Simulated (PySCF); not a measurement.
## Removing an electron from 2,2-dimethoxypentane

2,2-dimethoxypentane, C₇H₁₆O₂.
Geometry (PBE0-D3(BJ)/def2-SVP, Å), atoms numbered from 1 in this order:
```
atom  x, y, z in Å
C1     3.1872   -0.1605    0.3589
C2     1.7984    0.0579   -0.2201
C3     0.7190   -0.6925    0.5465
C4    -0.7118   -0.4082    0.0913
C5    -0.9312   -0.7153   -1.3826
O6    -0.9296    0.9489    0.4001
C7    -2.1666    1.4888    0.0237
O8    -1.6459   -1.2226    0.7627
C9    -1.6449   -1.1694    2.1633
H10    3.4635   -1.2274    0.3496
H11    3.2430    0.1837    1.4042
H12    3.9535    0.3858   -0.2119
H13    1.7927   -0.2504   -1.2789
H14    1.5471    1.1308   -0.2083
H15    0.8820   -1.7816    0.4844
H16    0.7900   -0.4147    1.6105
H17   -0.5728   -1.7288   -1.6093
H18   -0.3975    0.0047   -2.0172
H19   -2.0032   -0.6806   -1.6185
H20   -2.2261    1.6865   -1.0618
H21   -2.2768    2.4456    0.5531
H22   -3.0037    0.8276    0.3063
H23   -1.5678   -0.1327    2.5334
H24   -0.8269   -1.7644    2.6079
H25   -2.5998   -1.5953    2.5029
```

Level: PBE0/def2-SVPD (PySCF). Frontier orbitals with their largest atomic shares (Löwdin; up to four atoms above 4 %):

| orbital | ε (eV) | main atoms |
| --- | --- | --- |
| HOMO−3 | -9.12 | C2 26 %, C1 13 %, C3 12 %, H13 11 % |
| HOMO−2 | -8.34 | O6 25 %, O8 25 %, C4 9 %, C9 7 % |
| HOMO−1 | -7.80 | O6 40 %, O8 19 %, C7 10 %, H20 6 % |
| HOMO | -7.60 | ? |
| LUMO | 0.72 | C7 10 %, C9 9 %, C1 8 %, C5 7 % |
| LUMO+1 | 1.10 | C1 17 %, C7 12 %, H10 7 %, H22 6 % |
| LUMO+2 | 1.16 | C9 15 %, H24 10 %, H18 8 %, H25 8 % |

Q: What vertical ionisation energy does ΔSCF give, and how far is −ε(HOMO) from it?

A: ΔSCF: 9.43 eV (910 kJ/mol; threshold wavelength 131 nm); ⟨S²⟩ of the doublet left behind is 0.755, against 0.75 for a pure doublet. −ε(HOMO) is 7.60 eV, 1.83 eV below it. In exact Kohn–Sham theory the two would be equal; PBE0 (global hybrid, 25 % exact exchange) falls short of its own ΔSCF value by 19 %.

Q: On which atoms does the HOMO lie?

A: O8 (ether oxygen) 42 %, O6 (ether oxygen) 21 %, C9 (methoxy carbon) 8 %, C4 (sp3 carbon bearing two oxygens) 5 %. The HOMO−1 lies 0.20 eV lower.

Q: With α = 95.9 au, estimate the like-pair dispersion coefficient by London's formula C6 = (3/4)α²I.

A: I = 0.3467 Eh, so C6 ≈ 2390 au, a rough estimate.

Q: What total energies stand behind the ΔSCF value?

A: E(N) = -426.03100 Eh and E(N − 1) = -425.68433 Eh at the same geometry, 0.34667 Eh apart.

Q: How many of the 10 lowest singlet excitations (vertical TDDFT, same level) lie below the ionisation energy?

A: All 10; they run from 7.26 to 8.40 eV.

The structure is a single PBE0-D3(BJ)/def2-SVP conformer in the gas phase; no vibrational or solvent corrections.

The run behind these numbers computed excited states and ΔSCF ions as well. On an Arm Neoverse V2 with one thread (shared host), this took 11 min.
